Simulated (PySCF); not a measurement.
# What settings do to a single point of [Au(O2)2]−

The sound run of [Au(O2)2]− (triplet) uses PySCF 2.14.0, UKS TPSS, Au def2-SVP with ECP60, O def2-SVP; non-relativistic Hamiltonian with scalar-relativistic core potentials where named; density fitting; no spin-orbit coupling, grid (50, 194), threshold 1e-8 Eh and 55 cycles, at the relaxed geometry:

```xyz
5

Au   -0.0115    0.2694   -0.0002
O     0.2039    0.3108    2.0448
O    -0.4314   -0.6515    2.6985
O     0.3972   -0.6554   -2.6982
O    -0.2242    0.3168   -2.0448
```

There Au1 has a Mulliken charge of 0.01 e and the dipole about the centre of mass is 1.40 D. Each run below changes one thing and starts from free metal ions and neutral atoms unless it says otherwise; with 55 cycles, smearing, a level shift and second-order steps follow where DIIS fails, and their cycles count. Energy shifts count from the sound run.

```
                             change        outcome  cycles  energy shift (eV)  largest force component (eV/Å)  charge on Au1 (e)  dipole about the centre of mass (D)
spin (2S) set to 5, limit 68 cycles        refused       –                  –                               –                  –                                    –
                      cycle limit 3  not converged       3                  –                               –                  –                                    –
             all coordinates × 1.12      converged      36               1.38                            3.26               0.00                                 1.52
                     grid (99, 590)      converged      20            -0.0206                            0.02               0.01                                 1.40
```

Task: How does the run with this change end: threshold 1e-05?

Result: outcome converged, cycles 17, energy shift (eV) 0.0000, largest force component (eV/Å) 0.02, charge on Au1 (e) 0.01, dipole about the centre of mass (D) 1.39.

Started from ions, an open shell can land on another state than the sound run's, and that then enters the shifts.

Forces carry noise of the integration grid, about 0.01 to 0.03 eV/Å.

No frequency check is given that shows the relaxed geometry to be a minimum. Open shells may have lower solutions than the one found.

Timing: 6 of the runs behind this (PySCF; inputs of 5 atoms; 1 unconverged or failed) lasted 1.2 s to 2 min of wall time each (median 17 s), on 2 threads of Arm Neoverse V1. The hosts were shared with other jobs, which can slow a run.
